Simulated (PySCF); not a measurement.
The aim was a calculation of CH$_{5}$N$_{2}$ (SMILES NC=[NH2+]), charge +1, singlet, at a GFN2-xTB geometry with TPSS/6-31+G* run with PySCF.

Here is a job for PySCF.
```python
from pyscf import gto, scf, dft

mol = gto.M(
    atom='''
N     1.15005346    0.18768909    0.03795653
C    -0.00449586   -0.40406057    0.15376625
N    -1.14643753    0.13728913   -0.16162779
H     1.23217630    1.13435935   -0.31547988
H     2.00843803   -0.27875558    0.29774756
H    -0.01579806   -1.41983457    0.54032156
H    -1.20752873    1.08081633   -0.52751070
H    -2.01562392   -0.36706970   -0.05197716
''',
    basis='6-31+g*',
    charge=1,
    verbose=3,
)

mf = dft.RKS(mol)
mf.xc = 'tpss,lyp'
mf.kernel()
```

The log (banner, timings and long lists left out):

```
converged SCF energy = -150.412453765625
```

Why isn't this the intended calculation, and what should change?

The correlation part of another functional was typed. The run ends without an error, but with the wrong result: -150.41245 Eh against -150.40186 Eh for the correct input (-6.65 kcal/mol). Signs: functional in use tpss,lyp in place of tpss. Mend: 'tpss'.
```diff
 mf = dft.RKS(mol)
-mf.xc = 'tpss,lyp'
+mf.xc = 'tpss'
 mf.kernel()
```
